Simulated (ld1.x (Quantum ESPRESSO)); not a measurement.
**Ac: excitation energies, all-electron against ultrasoft**

Ac, ultrasoft, made with ld1.x (Quantum ESPRESSO) 7.5 (LDA (PZ), scalar-relativistic). Core [Xe] 4f14 5d10, reference 6s2 6p6 6d1.5 7s1.5 7p0. Waves: 6s (bound): rcut 2.55, rcutus 3.10 bohr; 7s (bound): rcut 2.55, rcutus 3.10 bohr; 6p (bound): rcut 2.70, rcutus 2.90 bohr; 7p (bound, empty): rcut 2.70, rcutus 2.90 bohr; 6d (bound): rcut 3.55, rcutus 3.85 bohr; 6d channel at 1 Ry: rcut 3.55, rcutus 3.85 bohr; 5f channel at -0.1 Ry: rcut 3.60, rcutus 4.50 bohr. Local part: all-electron potential smoothed inside 2.55 bohr (lloc = -1). Core correction: none. Augmentation charge: built from norm-conserving waves at rcut, not smoothed further.

Energies are relative to the spin-unpolarised reference configuration 6s2 6p6 6d1.5 7s1.5 7p0; without spin polarisation the order of configurations can differ from experiment. Spin-polarised rows fill each open shell by Hund’s rule, majority spin first.

Its overlap operator is not positive definite in a basis up to 400 Ry (lowest eigenvalue s -0.05, d -0.26), so the file is unfit for use: the generalised eigenproblem breaks down once the basis is large enough, and its test numbers describe a broken file.

| valence configuration | charge | ΔE all-electron (eV) | error AE − PS (meV) |
| --- | --- | --- | --- |
| 6s2 6p6 6d1 7s2 7p0 | 0 | -0.872 | -806 |
| 6s2 6p6 6d1 7s1 7p0 | +1 | 5.587 | +197 |
| 6s2 6p6 6d1 7s0 7p0 | +2 | 17.113 | +1981 |
| 6s2 6p6 6d0 7s0 7p0 | +3 | 34.377 | +2055 |
| 6s2 6p6 6d0 7s2 7p0 | +1 | 4.406 | -1899 |
| 6s2 6p6 6d0 7s2 7p1 | 0 | 0.619 | -1916 |
| 6s2 6p6 6d1 7s0 7p2 | 0 | 5.171 | +930 |
| 6s2 6p6 6d1.5 7s1.5 7p0 (spin-polarised) | 0 | -0.322 | -1.4 |
| 6s2 6p6 6d1 7s2 7p0 (spin-polarised) | 0 | -0.956 | -792 |

These tests converged, but a pseudo level misses the all-electron one widely, so the file describes the atom poorly there or has found another state: 6s2 6p6 6d1 7s2 7p0: 6d by 1.0 eV; 6s2 6p6 6d1 7s0 7p0: empty 7s by 2.3 eV; 6s2 6p6 6d0 7s0 7p0: empty 7s by 3.2 eV (a node warning on the way).

A Bessel basis up to 400 Ry misses an occupied level by 0.35 Ry, so cutoffs and ghosts were not judged.  The potential misses its own reference levels by up to 1.3 eV, so it is not fit for use.

Cost: the calculation behind this needed 3.5 s of wall time on one thread (processor not recorded).
